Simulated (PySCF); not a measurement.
An unknown shows these calculated signals:

1H NMR (400 MHz, computed): δ 5.98 (m, 1H), 5.94 (m, 1H), 5.62 (m, 1H), 4.44 (m, 1H), 3.71 (m, 1H), 3.54 (m, 1H), 3.52 (m, 1H), 3.37 (m, 1H), 3.09 (m, 1H).

13C{1H} NMR (computed): δ 142.8 (CH), 128.2 (CH2), 106.7 (C), 73.6 (CH2), 66.7 (CH2), 62.6 (CH2).

- PBE0-D3(BJ)/def2-SVP structure
- shieldings: GIAO PBE0/pcSseg-1
- code: PySCF
- one conformer, gas phase, no relativistic terms

Scale: 1H (31.27 ppm), 13C (184.41 ppm) against TMS (reference shieldings calculated alike).

Task: Which of these does the molecule contain: a non-aromatic C=C double bond, an amide, a heteroaromatic ring, a C≡C triple bond, a vinyl group CH=CH2?

Result: 
- A non-aromatic C=C double bond: yes.
- An amide: no.
- A heteroaromatic ring: no.
- A C≡C triple bond: no.
- A vinyl group CH=CH2: yes (δC 128.2, 142.8; δH 5.62 (m), 5.98 (m), 5.94 (m)).

The data belong to SMILES C=C[C@@]1(F)COCCO1, C₆H₉FO₂; they needn't prove each group on their own.

Carbon signals by region: 3 in the sp2 and nitrile region (100–160 ppm), 3 at 50–100 ppm.

Splittings by 19F in the carbon and heteronuclear signals aren't shown, as no couplings were computed. Shifts are as computed. Against solution values, carbons near 30 ppm lie about +2 ppm off and those near 130 ppm about +5 ppm. Of 1211 compounds with measured shifts, 218 miss one by over three times the rms of a fit or turn the order of signals round; such compounds aren't used in these exercises. Multiplicities follow the n + 1 count of equivalent neighbours, as no J values were calculated; m marks all less simple cases, F and P coupling included.

The PBE0/pcSseg-1 NMR shielding run behind this (18 atoms in its input) took 60 s on one thread of Arm Neoverse N1, with a peak memory of 0.9 GiB. The host was shared with other jobs.
